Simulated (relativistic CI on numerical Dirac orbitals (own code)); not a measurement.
**Md74+: q coefficients and field-shift factors**

Calculated at this level of theory: Dirac-Coulomb-Breit CI, separate exchange-only KLI orbitals for each configuration, derivatives by finite differences, unscaled Slater integrals, QED left out (own radial code, finite nucleus).

Configurations in the expansion (outside the closed core [Ne]): 3s²3p⁶3d⁹, 3s²3p⁵3d¹⁰, 3s3p⁶3d¹⁰, 3s²3p⁶3d⁸4s, 3s²3p⁶3d⁸4p, 3s²3p⁴3d¹⁰4s, 3s²3p⁶3d⁸4d, 3s²3p⁵3d⁹4s. Levels of other configurations are missing.

With x = (α/α₀)² − 1 an excitation energy changes as ω = ω₀ + qx; K = 2q/ω₀ is the relative enhancement. Terms are leading LS components, so labels can repeat. The field-shift factor is F = δν/δ⟨r²⟩ for the transition from the lowest level.

Lowest level 3s²3p⁶3d⁹ ²D5/2.

```csv
Level,ω₀ (cm⁻¹),q (cm⁻¹),F (GHz/fm²)
3s²3p⁶3d⁹ ²D3/2,2368387,2.456e+06,314
3s²3p⁵3d¹⁰ ²P°3/2,7143325,2.892e+06,622
3s²3p⁵3d¹⁰ ²P°1/2,19493050,2.198e+07,-15700
3s3p⁶3d¹⁰ ²S1/2,22865291,2.306e+07,-107000
3s²3p⁶3d⁸4s ⁴F9/2,26919314,-9.011e+06,40400
3s²3p⁶3d⁸4s ²F7/2,26960309,-8.994e+06,40400
3s²3p⁶3d⁸4s ²D5/2,27043769,-8.992e+06,40400
3s²3p⁶3d⁸4s ²D3/2,27065586,-8.981e+06,40400
3s²3p⁶3d⁸4s ²S1/2,27312002,-8.954e+06,40400
3s²3p⁶3d⁸4p ⁴D°7/2,28320483,-8.566e+06,7560
3s²3p⁶3d⁸4p ²G°9/2,28337911,-8.571e+06,7520
3s²3p⁶3d⁸4p ²P°3/2,28443669,-8.552e+06,7560
3s²3p⁶3d⁸4p ²F°5/2,28453197,-8.555e+06,7530
3s²3p⁶3d⁸4p ²P°1/2,28719294,-8.523e+06,7550
3s²3p⁶3d⁸4s ⁴F7/2,29285151,-6.53e+06,40700
3s²3p⁶3d⁸4s ⁴F5/2,29298376,-6.522e+06,40700
3s²3p⁶3d⁸4s ⁴P5/2,29405725,-6.521e+06,40700
3s²3p⁶3d⁸4s ⁴P3/2,29418030,-6.515e+06,40700
3s²3p⁶3d⁸4s ²G9/2,29451574,-6.549e+06,40700
3s²3p⁶3d⁸4s ²G7/2,29464676,-6.538e+06,40700
3s²3p⁶3d⁸4s ⁴P3/2,29477522,-6.499e+06,40700
3s²3p⁶3d⁸4s ²P1/2,29504191,-6.489e+06,40700
3s²3p⁶3d⁸4p ⁴G°7/2,30684656,-6.098e+06,7840
```

At this charge energies of transitions that change n are usually good to better than 1 %, and those within a shell (Δn = 0) to a few per cent.

Q: Which transition from the lowest level has the largest |K|?

A: 3s²3p⁵3d¹⁰ ²P°1/2 at 19493050 cm⁻¹, K = 2.26.
